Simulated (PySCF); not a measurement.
C3H3, charge +1, singlet, geometry from GFN2-xTB (a state made from the parent by changing its charge); CAMB3LYP/cc-pVDZ (PySCF).

The PySCF input:
```python
from pyscf import gto, scf, dft

mol = gto.M(
    atom='''
C     1.458544   -0.060430    0.176637
C     0.330577    0.061365   -0.215420
C    -1.073881    0.003498    0.009463
H    -1.445062   -0.768666   -0.684174
H    -1.411847   -0.290028    1.015138
H    -1.434533    1.032095   -0.155048
''',
    basis='cc-pvdz',
    charge=1,
    spin=0,
    verbose=4,
)

mf = dft.RKS(mol)
mf.xc = 'camb3lyp'
mf.kernel()
mf.analyze()
```

Output, abridged:

```
PySCF version 2.14.0

[INPUT] verbose = 4
[INPUT] num. atoms = 6
[INPUT] num. electrons = 20
[INPUT] charge = 1
[INPUT] spin (= nelec alpha-beta = 2S) = 0
[INPUT] symmetry False subgroup None
[INPUT] Mole.unit = angstrom
[INPUT] Symbol           X                Y                Z      unit          X                Y                Z       unit  Magmom
[...]
nuclear repulsion = 54.0031729741023
number of shells = 24
number of NR pGTOs = 99
number of NR cGTOs = 57
basis = cc-pvdz
ecp = {}

******** <class 'pyscf.dft.rks.RKS'> ********
method = RKS
initial guess = minao
damping factor = 0
level_shift factor = 0
DIIS = <class 'pyscf.scf.diis.CDIIS'>
diis_start_cycle = 1
diis_space = 8
diis_damp = 0
SCF conv_tol = 1e-09
SCF conv_tol_grad = None
SCF max_cycles = 50
direct_scf = True
direct_scf_tol = 1e-13
XC library pyscf.dft.libxc version 7.1.2
    S. Lehtola, C. Steigemann, M. J. T. Oliveira, and M. A. L. Marques,  SoftwareX 7, 1–5 (2018)
XC functionals = camb3lyp
    T. Yanai, D. P. Tew, and N. C. Handy,  Chem. Phys. Lett. 393, 51 (2004)
radial grids:
    Treutler-Ahlrichs [JCP 102, 346 (1995); DOI:10.1063/1.469408] (M4) radial grids

becke partition: Becke, JCP 88, 2547 (1988); DOI:10.1063/1.454033
pruning grids: <function nwchem_prune>
grids dens level: 3
symmetrized grids: False
atomic radii adjust function: <function treutler_atomic_radii_adjust>
small_rho_cutoff = 0
Set gradient conv threshold to 3.16228e-05
Initial guess from minao.
tot grids = 71784
init E= -116.221061195187
[...]
cycle= 1 E= -115.391777095128  delta_E= 0.829  |g|= 0.271  |ddm|= 2.41
[...]
cycle= 2 E= -115.410679357776  delta_E= -0.0189  |g|= 0.168  |ddm|= 0.597
[...]
cycle= 3 E= -115.417904224193  delta_E= -0.00722  |g|= 0.073  |ddm|= 0.171
[...]
cycle= 4 E= -115.419051813227  delta_E= -0.00115  |g|= 0.026  |ddm|= 0.0758
[...]
cycle= 5 E= -115.419289980875  delta_E= -0.000238  |g|= 0.0136  |ddm|= 0.0443
[...]
cycle= 6 E= -115.419360157171  delta_E= -7.02e-05  |g|= 0.00509  |ddm|= 0.0113
[...]
cycle= 7 E= -115.41939454841  delta_E= -3.44e-05  |g|= 0.00269  |ddm|= 0.015
[...]
cycle= 8 E= -115.419409164916  delta_E= -1.46e-05  |g|= 0.001  |ddm|= 0.0126
[...]
cycle= 9 E= -115.419411579565  delta_E= -2.41e-06  |g|= 0.000387  |ddm|= 0.00656
[...]
cycle= 10 E= -115.41941173531  delta_E= -1.56e-07  |g|= 7.65e-05  |ddm|= 0.00176
[...]
cycle= 11 E= -115.419411739572  delta_E= -4.26e-09  |g|= 1.88e-05  |ddm|= 0.000186
[...]
cycle= 12 E= -115.419411739963  delta_E= -3.9e-10  |g|= 8.76e-06  |ddm|= 0.000108
[...]
Extra cycle  E= -115.419411739985  delta_E= -2.21e-11  |g|= 7.92e-06  |ddm|= 1.46e-05
converged SCF energy = -115.419411739985
**** SCF Summaries ****
Total Energy =                        -115.419411739984668
Nuclear Repulsion Energy =              54.003172974102284
One-electron Energy =                 -254.718879972053628
Two-electron Energy =                   85.296295257966676
Two-electron Coulomb Energy =          102.149672663401176
DFT Exchange-Correlation Energy =      -16.853377405434507
HOMO-LUMO gap [eV] =                     4.924639262352219
**** MO energy ****
[...]
 ** Mulliken pop on meta-lowdin orthogonal AOs  **
 ** Mulliken pop  **
 ** Mulliken atomic charges  **
charge of    0C =      0.29145
charge of    1C =      0.25601
charge of    2C =     -0.25695
charge of    3H =      0.21998
charge of    4H =      0.26953
charge of    5H =      0.21998

WARN: System has nonzero charge 1; the dipole moment is origin-dependent.
Location of origin: [0. 0. 0.]

Dipole moment(X, Y, Z, Debye): -1.43479,  0.26283, -0.86593
```
